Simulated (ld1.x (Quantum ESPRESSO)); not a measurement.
## PBEsol RRKJ dataset for Yb, scalar-relativistic all-electron reference.

```json
{
 "Element": "Yb (Z = 70)",
 "Generator": "ld1.x (Quantum ESPRESSO) 7.5",
 "Type": "norm-conserving RRKJ (Kleinman–Bylander form)",
 "Functional": "PBEsol",
 "Relativity": "scalar-relativistic",
 "Frozen core": "[Kr] 4d10 5s2",
 "Valence charge": "22",
 "Reference configuration": "4f13 5p6 5d0 6s0 6p0 (charge +3)",
 "Partial waves": "6s (bound, empty): rc 2.25 bohr; 5p (bound): rc 2.05 bohr; 4f (bound): rc 1.00 bohr; 5d (bound, empty): rc 1.70 bohr",
 "Local potential": "the d channel",
 "Core correction": "none"
}
```

(1) Does the generator finish with these settings?

Answers

(1) No. ld1.x (Quantum ESPRESSO) 7.5 stopped with "compute_chi: n is too large": the Bessel-function wave could not be built (negative determinant in compute_phi), and the routine for χ then failed on it.

Timing: the run behind this lasted 0.17 s of wall time on one thread (processor not recorded).
